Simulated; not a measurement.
Computed order of ionisation of astatine. At each step one electron was removed from each of the four highest sub-shells of the ion before, moves of one valence electron (up to charge 6) and the configuration listed by NIST were tried, and the lowest configuration was kept. Level of theory: scalar-relativistic Kohn-Sham, PBEsol, spin-polarised, spherical densities, finite nucleus; Fermi nuclear charge, rms radius of each element as measured or else 0.836 A^(1/3) + 0.57 fm (a radial shooting solver on a logarithmic mesh with Libxc functionals). Open shells are filled with parallel spins first.

| species | lowest configuration found | NIST configuration | margin to the next tried (eV) | IE (eV) | NIST IE (eV) | kind |
|---|---|---|---|---|---|---|
| At | [Hg] 6p5 | same | 12.832 | 9.991 | 9.318 | exp. |
| At+ | [Hg] 6p4 | same | 13.570 | 17.626 | 17.88 | semi-emp. |
| At2+ | [Hg] 6p3 | same | 14.439 | 28.563 | 26.58 | semi-emp. |
| At3+ | [Hg] 6p2 | same | 12.540 | 37.854 | 39.650 | semi-emp. |
| At4+ | [Hg] 6p1 | same | 13.959 | 47.392 | 50.390 | semi-emp. |
| At5+ | [Hg] | same | 15.683 | 74.827 | 72 | theory |
| At6+ | [Xe] 4f14 5d10 6s1 | same | 17.870 | 88.087 | 85 | theory |
| At7+ | [Xe] 4f14 5d10 | same | 29.170 | 132.76 | 130 | theory |
| At8+ | [Xe] 4f14 5d9 | same | 79.902 | 152.30 | 149 | theory |
| At9+ | [Xe] 4f14 5d8 | same | 81.190 | 172.33 | 169 | theory |
| At10+ | [Xe] 4f14 5d7 | same | 82.507 | 192.81 | 192 | theory |
| At11+ | [Xe] 4f14 5d6 | same | 83.856 | 213.66 | 212 | theory |
| At12+ | [Xe] 4f14 5d5 | same | 85.238 | 241.21 | 236 | theory |
| At13+ | [Xe] 4f14 5d4 | same | 80.239 | 263.61 | 263 | theory |

Reference values: NIST Atomic Spectra Database (exp. = measured, semi-emp. = semi-empirical, theory = theoretical value adopted there). Open shells are spherical and high-spin; term and fine-structure splittings are not resolved. Spin-orbit splitting is averaged out at the scalar-relativistic level.

Beside tabulated values, note that scalar-relativistic runs lack spin-orbit coupling.

Time and hardware: 15 timed runs behind this took 0.33 to 5.3 s of wall time each (median 0.34 s), on one thread (processor not recorded).
